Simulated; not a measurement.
Input and output for CH$_{8}$AlBSi (`C[BH][AlH][SiH3]`).

```yaml
crystal:
  periodic: [false, false, false]
  atoms:
    - {symbol: C, position_ang: [-2.189252, 1.045549, -0.270676]}
    - {symbol: B, position_ang: [-0.949647, 0.503607, 0.787528]}
    - {symbol: Al, position_ang: [0.362824, -1.004822, 0.745530]}
    - {symbol: Si, position_ang: [2.450635, -0.500640, -0.641014]}
    - {symbol: H, position_ang: [-1.762073, 1.715613, -0.594108]}
    - {symbol: H, position_ang: [-2.511672, 0.174766, -0.993390]}
    - {symbol: H, position_ang: [-2.700981, 1.535555, 0.324610]}
    - {symbol: H, position_ang: [-1.368876, 0.853174, 2.023138]}
    - {symbol: H, position_ang: [0.173018, -2.652363, 1.131864]}
    - {symbol: H, position_ang: [2.493093, 0.772679, -1.112836]}
    - {symbol: H, position_ang: [2.427171, -1.287904, -1.750436]}
    - {symbol: H, position_ang: [3.386778, -1.255220, 0.221535]}
basis:
  gaussian: {orbitals: pcseg-2, nuclear_model: gaussian}
total_charge: 1
magnetization: {spin_polarized: true, initial_magnetization: 1}
hamiltonian: {xc: {name: revPBE}}
accuracy: high
```

```sh
$ dft run in.yaml --threads 2 --pin off --events-out ev --progress --plain --max-ram 4352MiB
```

It prints (some lines left out):

```
Functional definition: revPBE
4400 factors; integrals over basis functions are off by at most 1.1e-7 eV
mean field evaluation 1: about -16282.7024 eV, gradient 6.2e1 eV
mean field evaluation 2: about -16123.2151 eV, gradient 1.2e2 eV
mean field evaluation 4: about -16292.5158 eV, gradient 3.1e1 eV
mean field evaluation 8: about -16302.3165 eV, gradient 3.8e-1 eV
mean field evaluation 16: about -16302.2976 eV, gradient 6.6e-4 eV
mean field -16302.29763911 eV, -599.0983881429 hartree, gradient 1.4e-8 eV, S^2 0.757192; 2 other end points of the search recorded, 0 dependent functions left out
reference -16302.29764671 eV, -599.0983884222 hartree; 23, 22 occupied and 217, 218 virtual orbitals, 4400 factors
Total energy: -16302.29764671 eV, -599.0983884222 hartree
```

Hardware: 2 threads of an AMD EPYC 7571 on a shared host. Wall time 71 s, peak host memory 1.5 GiB.
